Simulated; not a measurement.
Values are calculated unless marked as measured or tabulated.
These are the eigenvalues of the occupied orbitals of an atom or ion with whole-number occupations (eV). Level of theory: scalar-relativistic Kohn-Sham, LB94 model potential, spin-polarised, spherical densities, finite nucleus; Fermi nuclear charge, rms radius of each element as measured or else 0.836 A^(1/3) + 0.57 fm (a radial shooting solver on a logarithmic mesh with Libxc functionals).

| orbital | eigenvalue |
|---|---|
| 1s | -148173.5 |
| 2s | -29980.52 |
| 2p | -24288.97 |
| 3s | -8865.362 |
| 3p | -7316.297 |
| 3d | -6167.058 |
| 4s | -3386.346 |
| 4p | -2876.020 |
| 4d | -2433.956 |
| 4f | -1996.809 |

Which element is it, and in what charge state? The configuration may be excited. Open shells, if any, are filled with parallel spins first.

Answer. Z = 101, mendelevium, charge +41: Md41+ in [Kr] 4d10 4f14. The list shows which subshells hold electrons but not how many an open one holds; the 1s level, -5445.3 hartree, gives Z - s = 104.4 by -(Z - s)^2/2, which with screening and relativity narrows Z to a few neighbours, and the depths of the outer levels then fix element, charge and occupations together.

Timing: the run behind this took 0.34 s of wall time on one thread (processor not recorded).
